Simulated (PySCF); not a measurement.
Several species in one continuum solvent.

Level: PBE0/pcSseg-1 in PySCF, non-relativistic, each on one gas-phase PBE0-D3(BJ)/def2-SVP geometry that isn't relaxed in the solvent. The solvent is an IEF-PCM continuum (van der Waals radii × 1.2). Specific hydrogen bonds and non-electrostatic terms are outside this model.

Question: Order them by E(solvent) − E(gas) in chloroform (ε = 4.711), most negative first (kJ/mol).
A. `c1ccc[cH+]cc1`
B. `[CH3:1][CH2:2][c:3]1[cH:4][n:5][n:6][c:7]([CH3:8])[n:9]1` with C1–C2–C3–C4 127°
C. `[SiH3:1][NH:2][B:3]1[CH2:4][CH2:5][CH2:6][CH2:7][CH2:8]1` with Si1–N2–B3–C4 -177°, N2–B3–C4–C5 -144°, B3–C4–C5–C6 -48°, C4–C5–C6–C7 59°, C5–C6–C7–C8 -59°
D. `[CH2:1]=[C:2]([CH3:3])[CH2:4][S:5](=[O:6])(=[O:7])[O-:8]` (charge -1) with C1–C2–C4–S5 109°, C2–C4–S5–O6 65°

Answer: D (-201.6), A (-177.1), B (-22.6), C (-4.9).

| SMILES | charge | ΔE (kJ/mol) | polarisation term (kJ/mol) | HOMO shift (eV) | dipole gas (D) | dipole solvent (D) | atoms |
| --- | --- | --- | --- | --- | --- | --- | --- |
| C=C(C)CS(=O)(=O)[O-] | -1 | -201.6 | -209.0 | -3.74 | – | – | 15 |
| c1ccc[cH+]cc1 | 1 | -177.1 | -177.3 | +3.51 | – | – | 14 |
| CCc1cnnc(C)n1 | 0 | -22.6 | -25.8 | -0.19 | 3.22 | 4.01 | 18 |
| [SiH3]NB1CCCCC1 | 0 | -4.9 | -5.2 | +0.09 | 0.75 | 0.94 | 22 |

The ions come first: each gains 177.1 kJ/mol or more, the neutral species gain 22.6 at most. The polarisation term is half the interaction of the solute with the induced surface charges. No dipole is given for ions, as it depends on the origin.

Timing: 8 timed runs behind this (PBE0/pcSseg-1 NMR shielding; inputs of 14 to 22 atoms) needed 14 to 78 s of wall time each (median 46 s), on one thread of various AMD EPYC and Arm Neoverse processors (where recorded). Some hosts were shared with other jobs, which can slow a run.
